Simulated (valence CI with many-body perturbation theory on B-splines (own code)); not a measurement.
**Ts XXXVII: calculated level list**

Level of theory: configuration interaction combined with many-body perturbation theory (CI+MBPT): three valence electrons over a frozen Dirac-Fock core [Xe] 4f14 5d10, radial functions for each j: 7 s, 7 p, 7 d, 7 f, 4 g, 2 h, with the one-electron correlation potential Σ1, the two-electron term Σ2, the three-electron term Σ3, Breit, model QED; selected CI, second order for the rest, scaled by the run's own slope (own B-spline code, finite nucleus).

The last digits are not significant, and no measured levels were compared; by estimate large intervals hold to a few tenths of a per cent, small ones and those within an open d or f shell to about a per cent. Excitations out of the core, of the other parity, are not computed and may begin above about 180 eV (a cautious bound); beyond it only levels of the ground parity were kept, without lifetimes. The start configuration was taken from a lighter ion of the sequence.

Levels 1 to 45 of 147, with energies above the lowest level, (5f5/2^3) J=9/2. "Leading %" is the weight of the configuration and term that name the level; weights of strongly mixed levels are sums over their largest components and can fall short. In the jj column 3d3/2^4 stands for four electrons in 3d with j = 3/2. Lifetimes count E1, E2, E3, M1 and M2 decay at the calculated energies, and are blank where another channel may lead or the interval is too uncertain; long ones can be off by a factor of two.

| No. | Configuration | Term | J | E (cm⁻¹) | Leading % | Lifetime | Leading jj | Second component |
| --- | --- | --- | --- | --- | --- | --- | --- | --- |
| 1 | 5f3 | 4I° | 9/2 | 0 | 58 |  | 5f5/2^3 (98 %) | 34 % 5f3 2H° |
| 2 | 5f3 | 2D° | 3/2 | 29796 | 44 |  | 5f5/2^3 (98 %) | 32 % 5f3 4F° |
| 3 | 5f3 | 4G° | 5/2 | 50104 | 41 | 210 ms | 5f5/2^3 (97 %) | 37 % 5f3 2F° |
| 4 | 5f3 | 4I° | 11/2 | 89697 | 86 | 47.3 μs | 5f5/2^2 5f7/2 (99 %) | 13 % 5f3 2H° |
| 5 | 5f3 | 2G° | 9/2 | 105880 | 35 | 78.5 μs | 5f5/2^2 5f7/2 (98 %) | 30 % 5f3 4I° |
| 6 | 5f3 | 4F° | 5/2 | 116460 | 64 | 87.0 μs | 5f5/2^2 5f7/2 (99 %) | 21 % 5f3 2D° |
| 7 | 5f3 | 4S° | 3/2 | 117180 | 35 | 93.8 μs | 5f5/2^2 5f7/2 (99 %) | 32 % 5f3 4F° |
| 8 | 5f3 | 2K° | 13/2 | 117970 | 57 | 3.21 ms | 5f5/2^2 5f7/2 (95 %) | 31 % 5f3 4I° |
| 9 | 5f3 | 2G° | 7/2 | 119140 | 52 | 280 μs | 5f5/2^2 5f7/2 (99 %) | 26 % 5f3 4G° |
| 10 | 5f3 | 4G° | 7/2 | 132220 | 54 | 73.8 μs | 5f5/2^2 5f7/2 (97 %) | 22 % 5f3 4F° |
| 11 | 5f3 | 2L° | 15/2 | 132980 | 49 | 38.9 ms | 5f5/2^2 5f7/2 (96 %) | 40 % 5f3 2K° |
| 12 | 5f3 | 4D° | 5/2 | 140410 | 39 | 75.8 μs | 5f5/2^2 5f7/2 (98 %) | 31 % 5f3 2D° |
| 13 | 5f3 | 4D° | 1/2 | 141130 | 65 | 102 μs | 5f5/2^2 5f7/2 (100 %) | 35 % 5f3 2P° |
| 14 | 5f3 | 4D° | 3/2 | 141270 | 43 | 214 μs | 5f5/2^2 5f7/2 (97 %) | 36 % 5f3 2D° |
| 15 | 5f3 | 2I° | 11/2 | 143870 | 44 | 1.34 ms | 5f5/2^2 5f7/2 (98 %) | 42 % 5f3 2H° |
| 16 | 5f3 | 2H° | 9/2 | 155100 | 38 | 1.84 ms | 5f5/2^2 5f7/2 (91 %) | 28 % 5f3 2G° |
| 17 | 5f3 | 4I° | 13/2 | 192520 | 69 | 29.5 μs | 5f5/2 5f7/2^2 (96 %) | 28 % 5f3 2K° |
| 18 | 5f3 | 4D° | 7/2 | 199780 | 43 | 210 μs | 5f5/2^2 5f7/2 (79 %) | 32 % 5f3 2F° |
| 19 | 5f3 | 2H° | 9/2 | 208340 | 41 | 35.4 μs | 5f5/2 5f7/2^2 (98 %) | 34 % 5f3 4F° |
| 20 | 5f3 | 4I° | 15/2 | 213520 | 49 | 65.7 μs | 5f5/2 5f7/2^2 (91 %) | 40 % 5f3 2L° |
| 21 | 5f3 | 4F° | 7/2 | 213890 | 45 | 41.2 μs | 5f5/2 5f7/2^2 (95 %) | 41 % 5f3 2G° |
| 22 | 5f3 | 2H° | 11/2 | 214070 | 64 | 60.5 μs | 5f5/2 5f7/2^2 (97 %) | 20 % 5f3 4G° |
| 23 | 5f3 | 4S° | 3/2 | 217210 | 40 | 37.9 μs | 5f5/2 5f7/2^2 (98 %) | 30 % 5f3 2D° |
| 24 | 5f3 | 2D° | 5/2 | 227450 | 67 | 59.4 μs | 5f5/2 5f7/2^2 (98 %) | 22 % 5f3 4F° |
| 25 | 5f3 | 4G° | 9/2 | 227740 | 47 | 41.7 μs | 5f5/2 5f7/2^2 (96 %) | 32 % 5f3 2H° |
| 26 | 5f2 6s | 4H | 7/2 | 229640 | 82 | 17.6 μs | 5f5/2^2 6s (99 %) | 16 % 5f2 6s 2G |
| 27 | 5f3 | 2P° | 1/2 | 234770 | 65 | 61.5 μs | 5f5/2 5f7/2^2 (99 %) | 35 % 5f3 4D° |
| 28 | 5f3 | 2I° | 11/2 | 236440 | 37 | 74.2 μs | 5f5/2 5f7/2^2 (98 %) | 33 % 5f3 4G° |
| 29 | 5f3 | 2I° | 13/2 | 239530 | 85 | 106 μs | 5f5/2 5f7/2^2 (99 %) | 15 % 5f3 2K° |
| 30 | 5f2 6s | 4H | 9/2 | 240660 | 42 | 4.57 μs | 5f5/2^2 6s (98 %) | 36 % 5f2 6s 2H |
| 31 | 5f3 | 2D° | 3/2 | 243710 | 46 | 33.6 μs | 5f5/2 5f7/2^2 (98 %) | 40 % 5f3 4D° |
| 32 | 5f3 | 2L° | 17/2 | 244030 | 100 | 116 μs | 5f5/2 5f7/2^2 (100 %) |  |
| 33 | 5f3 | 2F° | 5/2 | 249190 | 48 | 27.6 μs | 5f5/2 5f7/2^2 (98 %) | 29 % 5f3 4D° |
| 34 | 5f2 6s | 4F | 3/2 | 249260 | 70 | 915 ns | 5f5/2^2 6s (97 %) | 26 % 5f2 6s 2D |
| 35 | 5f2 6s | 4F | 5/2 | 257170 | 39 | 551 ns | 5f5/2^2 6s (97 %) | 30 % 5f2 6s 2D |
| 36 | 5f3 | 4D° | 7/2 | 257650 | 35 | 55.7 μs | 5f5/2 5f7/2^2 (84 %) | 33 % 5f3 2F° |
| 37 | 5f3 | 2G° | 9/2 | 268920 | 73 | 86.2 μs | 5f5/2 5f7/2^2 (93 %) | 21 % 5f3 2H° |
| 38 | 5f3 | 2F° | 7/2 | 279020 | 50 | 54.7 μs | 5f5/2 5f7/2^2 (93 %) | 40 % 5f3 2G° |
| 39 | 5f3 | 2K° | 15/2 | 303210 | 49 |  | 5f7/2^3 (95 %) | 40 % 5f3 4I° |
| 40 | 5f2 6s | 4P | 1/2 | 303860 | 58 | 3.62 μs | 5f5/2^2 6s (96 %) | 27 % 5f2 6s 2S |
| 41 | 5f3 | 2F° | 5/2 | 312420 | 54 | 45.0 μs | 5f5/2 5f7/2^2 (78 %) | 34 % 5f3 2D° |
| 42 | 5f3 | 2G° | 9/2 | 316560 | 50 | 28.0 μs | 5f7/2^3 (96 %) | 26 % 5f3 4F° |
| 43 | 5f3 | 2H° | 11/2 | 327200 | 51 | 27.5 μs | 5f7/2^3 (97 %) | 34 % 5f3 4G° |
| 44 | 5f3 | 2D° | 3/2 | 328550 | 44 |  | 5f7/2^3 (99 %) | 38 % 5f3 2P° |
| 45 | 5f2 6s | 4H | 11/2 | 329960 | 84 | 2.55 μs | 5f5/2 5f7/2 6s (99 %) | 15 % 5f2 6s 2H |

The ionisation energy to 5f2 3H_4 of the next ion comes out as 1129.2 eV. All 147 levels together are meant to be complete up to 1453200 cm⁻¹.

The calculation behind this took 1.7 min of wall time on one thread of Intel Xeon at 2.3 GHz. The host was shared with other jobs.
